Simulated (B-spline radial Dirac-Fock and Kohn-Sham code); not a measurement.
## Form factor and incoherent scattering function of Pb⁴²⁺

System: the Pb⁴²⁺ ion, [Kr] 4d4.

Input file task.json (cfg lists n, l and occupation; rrms is the nuclear radius in fm):

```json
{"items": [{
  "Z": 82,
  "q": 42,
  "cfg": [[1, 0, 2], [2, 0, 2], [2, 1, 6], [3, 0, 2], [3, 1, 6], [3, 2, 10], [4, 0, 2], [4, 1, 6], [4, 2, 4]],
  "A": 208,
  "rrms": 5.5012,
  "do": ["scatter"],
  "s": [0.0, 0.04, 0.05, 0.06, 0.08, 0.1, 0.13, 0.17, 0.21, 0.27, 0.35, 0.44, 0.56, 0.72, 0.92, 1.17, 1.5, 1.91, 2.44, 3.12, 3.98, 5.09, 6.5],
  "pz": [0, 0.1, 0.14, 0.2, 0.29, 0.41, 0.59, 0.84, 1.2, 1.7, 2.4, 3.5, 5.0, 7.1, 10.0, 14.0, 21.0, 29.0, 42.0, 60.0, 85.0],
  "hv_scatter": [2000, 8047.8, 10000, 20000, 50000, 200000, 500000, 1000000]
}]}
```

Command: `python xray_run.py task.json out`

Method: Dirac-Fock densities. Computed with an atomic code on a B-spline grid. f₀ is the Fourier transform of the spherical electron density, S the Waller-Hartree incoherent function, and s = sin θ/λ.

```
s (Å⁻¹)      f₀       S
      0  40.000   0.000
   0.04  39.972   0.025
   0.05  39.956   0.039
   0.06  39.936   0.057
   0.08  39.887   0.100
    0.1  39.824   0.157
   0.13  39.703   0.263
   0.17  39.495   0.447
   0.21  39.234   0.676
   0.27  38.747   1.099
   0.35  37.933   1.794
   0.44  36.819   2.723
   0.56  35.067   4.133
   0.72  32.414   6.171
   0.92  28.910   8.735
   1.17  24.758  11.724
    1.5  20.298  15.179
   1.91  16.477  18.717
   2.44  13.196  22.202
   3.12   9.947  25.547
   3.98   6.998  28.786
   5.09   5.171  31.795
    6.5   4.150  34.330
```

f₀ starts at the number of electrons, 40, and has fallen to half at s ≈ 1.53 Å⁻¹. The sum of ⟨r²⟩ over the electrons is 2.397 bohr².
